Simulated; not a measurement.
Task: Species: the thorium ion Th3+. Configuration: [Rn] 5f1. All-electron calculation, Dirac Kohn-Sham, PBE, spin-unpolarised, spherical densities, point nucleus; open shells fill j = l - 1/2 first. Program: a radial shooting solver on a logarithmic mesh with Libxc functionals. Some entries of the table are withheld. Estimate them.

orbital  occ.  eigenvalue (hartree)  r(max) (bohr)  <1/r> (bohr^-1)
1s1/2       2             -4036.363       0.008434            118.3
2s1/2       2             -748.1514        0.05016            29.75
2p1/2       2             -720.7466            (1)            29.64
2p3/2       4             -594.5144            (2)            22.21
3s1/2       2             -187.9359         0.1414            10.84
3p1/2       2             -175.5298         0.1311            10.74
3p3/2       4             -146.6156         0.1484            8.775
3d3/2       4             -126.8877         0.1144            8.678
3d5/2       6             -120.9581         0.1190            8.274
4s1/2       2             -47.72217         0.3154            4.639
4p1/2       2             -42.17893         0.3116            4.525
4p3/2       4             -34.72789         0.3455            3.850
4d3/2       4             -25.87440         0.3338            3.667
4d5/2       6             -24.49714         0.3436            3.526
4f5/2       6             -12.88464         0.2942            3.248
4f7/2       8             -12.53359         0.2986            3.195
5s1/2       2             -11.00395         0.6608            2.036
5p1/2       2              -8.89824         0.6822            1.922
5p3/2       4              -7.19518         0.7541            1.675
5d3/2       4              -4.12709         0.8225            1.448
5d5/2       6              -3.87802         0.8466            1.396
6s1/2       2              -2.38105            (3)           0.8569
6p1/2       2              -1.78179          1.558           0.7598
6p3/2       4              -1.49761          1.744           0.6651
5f5/2       1              -0.83847            (4)           0.8448
5f7/2       0              -0.81525            (5)           0.8250

Result: 
(1) 2p1/2 r(max) (bohr): 0.03601
(2) 2p3/2 r(max) (bohr): 0.04469
(3) 6s1/2 r(max) (bohr): 1.423
(4) 5f5/2 r(max) (bohr): 1.158
(5) 5f7/2 r(max) (bohr): 1.182

Run time: the calculation behind this took 0.11 s of wall time on one thread (processor not recorded).
